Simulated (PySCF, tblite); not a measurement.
Parent: `[CH3:1][P@@H:2](=[S:3])[C:4]([F:5])=[C:6]([F:7])[F:8]` with C1–P2–C4–F5 -41°, C3H4F3PS.

Computed geometry: GFN2-xTB, gas phase. One conformer each, not checked by frequencies here.

| coordinate of the parent | value |
| --- | --- |
| C1–P2 | 1.825 Å |
| P2=S3 | 1.926 Å |
| P2–C4 | 1.837 Å |
| C4–F5 | 1.340 Å |
| C4=C6 | 1.328 Å |
| C6–F7 | 1.326 Å |
| C6–F8 | 1.317 Å |
| C1–P2–S3 | 117.6° |
| C1–P2–C4 | 102.1° |
| S3–P2–C4 | 113.5° |
| P2–C4–F5 | 115.8° |
| P2–C4–C6 | 121.9° |
| F5–C4–C6 | 121.4° |
| C4–C6–F7 | 120.2° |
| C4–C6–F8 | 128.2° |
| F7–C6–F8 | 111.5° |

Question: How does the shared frame change in `[CH3:1][CH2:2][CH2:3][P@H:4](=[S:5])[C:6]([F:7])=[C:8]([F:9])[F:10]` with C1–C2–C3–P4 -61°, C2–C3–P4–S5 -48°, C3–P4–C6–F7 43°, C5H8F3PS? Atoms pair as C1 = C3, P2 = P4, S3 = S5, C4 = C6, F5 = F7, C6 = C8, F7 = F9, F8 = F10 (parent first).

Answer: 
| parent | relative | value in the relative | change |
| --- | --- | --- | --- |
| C1–P2 | C3–P4 | 1.838 Å | +0.013 |
| P2=S3 | P4=S5 | 1.926 Å | 0.000 |
| P2–C4 | P4–C6 | 1.839 Å | +0.002 |
| C4–F5 | C6–F7 | 1.342 Å | +0.002 |
| C4=C6 | C6=C8 | 1.328 Å | 0.000 |
| C6–F7 | C8–F9 | 1.326 Å | 0.000 |
| C6–F8 | C8–F10 | 1.318 Å | +0.001 |
| C1–P2–S3 | C3–P4–S5 | 118.2° | +0.6 |
| C1–P2–C4 | C3–P4–C6 | 101.2° | -0.9 |
| S3–P2–C4 | S5–P4–C6 | 112.9° | -0.6 |
| P2–C4–F5 | P4–C6–F7 | 116.1° | +0.3 |
| P2–C4–C6 | P4–C6–C8 | 122.3° | +0.4 |
| F5–C4–C6 | F7–C6–C8 | 120.8° | -0.6 |
| C4–C6–F7 | C6–C8–F9 | 120.7° | +0.5 |
| C4–C6–F8 | C6–C8–F10 | 127.9° | -0.3 |
| F7–C6–F8 | F9–C8–F10 | 111.3° | -0.2 |

Of the parent's bonds, C1–P2 changes most (+0.013 Å). Bonds of the relative outside the shared frame: C1–C2 1.521, C2–C3 1.524 Å. Point group C1 → C1.

Question: How does the shared frame change in `[CH3:1][N:2]([CH3:3])[CH2:4][P@@H:5](=[S:6])[C:7]([F:8])=[C:9]([F:10])[F:11]` with C1–N2–C4–P5 135°, N2–C4–P5–S6 173°, C4–P5–C7–F8 -44°, C5H9F3NPS? Atoms pair as C1 = C4, P2 = P5, S3 = S6, C4 = C7, F5 = F8, C6 = C9, F7 = F10, F8 = F11 (parent first).

Answer: 
```tsv
parent	relative	value in the relative	change
C1–P2	C4–P5	1.845 Å	+0.020
P2=S3	P5=S6	1.929 Å	+0.003
P2–C4	P5–C7	1.836 Å	-0.001
C4–F5	C7–F8	1.341 Å	+0.001
C4=C6	C7=C9	1.327 Å	-0.001
C6–F7	C9–F10	1.326 Å	0.000
C6–F8	C9–F11	1.318 Å	+0.001
C1–P2–S3	C4–P5–S6	120.2°	+2.6
C1–P2–C4	C4–P5–C7	99.8°	-2.3
S3–P2–C4	S6–P5–C7	114.0°	+0.5
P2–C4–F5	P5–C7–F8	116.5°	+0.7
P2–C4–C6	P5–C7–C9	121.7°	-0.2
F5–C4–C6	F8–C7–C9	121.1°	-0.3
C4–C6–F7	C7–C9–F10	120.5°	+0.3
C4–C6–F8	C7–C9–F11	128.1°	-0.1
F7–C6–F8	F10–C9–F11	111.4°	-0.1
```

Of the parent's bonds, C1–P2 changes most (+0.020 Å). Bonds of the relative outside the shared frame: C1–N2 1.449, N2–C3 1.447, N2–C4 1.446 Å. Point group C1 → C1.

Question: How does the shared frame change in `[CH3:1][P@:2](=[S:3])([C:4]([F:5])=[C:6]([F:7])[F:8])[CH:9]1[CH2:10][CH2:11]1` with C1–P2–C4–F5 125°, C1–P2–C9–C10 -95°, C6H8F3PS? Atoms pair as C1 = C1, P2 = P2, S3 = S3, C4 = C4, F5 = F5, C6 = C6, F7 = F7, F8 = F8 (parent first).

Answer: 
| parent | relative | value in the relative | change |
| --- | --- | --- | --- |
| C1–P2 | C1–P2 | 1.836 Å | +0.011 |
| P2=S3 | P2=S3 | 1.927 Å | +0.001 |
| P2–C4 | P2–C4 | 1.862 Å | +0.025 |
| C4–F5 | C4–F5 | 1.336 Å | -0.004 |
| C4=C6 | C4=C6 | 1.327 Å | -0.001 |
| C6–F7 | C6–F7 | 1.328 Å | +0.002 |
| C6–F8 | C6–F8 | 1.320 Å | +0.003 |
| C1–P2–S3 | C1–P2–S3 | 115.6° | -2.0 |
| C1–P2–C4 | C1–P2–C4 | 102.5° | +0.4 |
| S3–P2–C4 | S3–P2–C4 | 113.2° | -0.3 |
| P2–C4–F5 | P2–C4–F5 | 115.6° | -0.2 |
| P2–C4–C6 | P2–C4–C6 | 125.2° | +3.3 |
| F5–C4–C6 | F5–C4–C6 | 119.3° | -2.1 |
| C4–C6–F7 | C4–C6–F7 | 122.1° | +1.9 |
| C4–C6–F8 | C4–C6–F8 | 127.3° | -0.9 |
| F7–C6–F8 | F7–C6–F8 | 110.6° | -0.9 |

Of the parent's bonds, P2–C4 changes most (+0.025 Å). Bonds of the relative outside the shared frame: P2–C9 1.827, C9–C10 1.503, C10–C11 1.488, C9–C11 1.503 Å. Point group C1 → C1.

Question: How does the shared frame change in `[F:1][C:2]([F:3])=[C:4]([F:5])[PH2:6]=[S:7]` with C2–C4–P6–S7 -82°, C2H2F3PS? Atoms pair as P2 = P6, S3 = S7, C4 = C4, F5 = F5, C6 = C2, F7 = F1, F8 = F3 (parent first).

Answer: 
```csv
parent,relative,value in the relative,change
P2=S3,P6=S7,1.918 Å,-0.008
P2–C4,P6–C4,1.833 Å,-0.004
C4–F5,C4–F5,1.338 Å,-0.002
C4=C6,C4=C2,1.329 Å,+0.001
C6–F7,C2–F1,1.327 Å,+0.001
C6–F8,C2–F3,1.314 Å,-0.003
S3–P2–C4,S7–P6–C4,115.1°,+1.6
P2–C4–F5,P6–C4–F5,116.4°,+0.6
P2–C4–C6,P6–C4–C2,120.9°,-1.0
F5–C4–C6,F5–C4–C2,122.0°,+0.6
C4–C6–F7,C4–C2–F1,119.6°,-0.6
C4–C6–F8,C4–C2–F3,128.6°,+0.4
F7–C6–F8,F1–C2–F3,111.7°,+0.2
```

Of the parent's bonds, P2–S3 changes most (-0.008 Å). Point group C1 → C1.

Question: How does the shared frame change in `[F:1][C:2]([F:3])=[C:4]([F:5])[P@@H:6](=[S:7])[CH2:8][CH2:9][PH2:10]` with C2–C4–P6–S7 -64°, C4–P6–C8–C9 -177°, P6–C8–C9–P10 -49°, C8–C9–P10–H -80° and -174°, C4H7F3P2S? Atoms pair as C1 = C8, P2 = P6, S3 = S7, C4 = C4, F5 = F5, C6 = C2, F7 = F1, F8 = F3 (parent first).

Answer: 
```csv
parent,relative,value in the relative,change
C1–P2,C8–P6,1.844 Å,+0.019
P2=S3,P6=S7,1.923 Å,-0.003
P2–C4,P6–C4,1.844 Å,+0.007
C4–F5,C4–F5,1.342 Å,+0.002
C4=C6,C4=C2,1.328 Å,0.000
C6–F7,C2–F1,1.326 Å,0.000
C6–F8,C2–F3,1.318 Å,+0.001
C1–P2–S3,C8–P6–S7,117.9°,+0.3
C1–P2–C4,C8–P6–C4,103.5°,+1.4
S3–P2–C4,S7–P6–C4,112.8°,-0.7
P2–C4–F5,P6–C4–F5,115.1°,-0.7
P2–C4–C6,P6–C4–C2,123.7°,+1.8
F5–C4–C6,F5–C4–C2,120.7°,-0.7
C4–C6–F7,C4–C2–F1,120.7°,+0.5
C4–C6–F8,C4–C2–F3,128.0°,-0.2
F7–C6–F8,F1–C2–F3,111.2°,-0.3
```

Of the parent's bonds, C1–P2 changes most (+0.019 Å). Bonds of the relative outside the shared frame: C8–C9 1.524, C9–P10 1.859 Å. Point group C1 → C1.

Cost: on one thread of Intel Xeon Platinum 8488C (where recorded), GFN2-xTB geometry optimisation in tblite, 1.9 s. Some hosts were shared with other jobs.
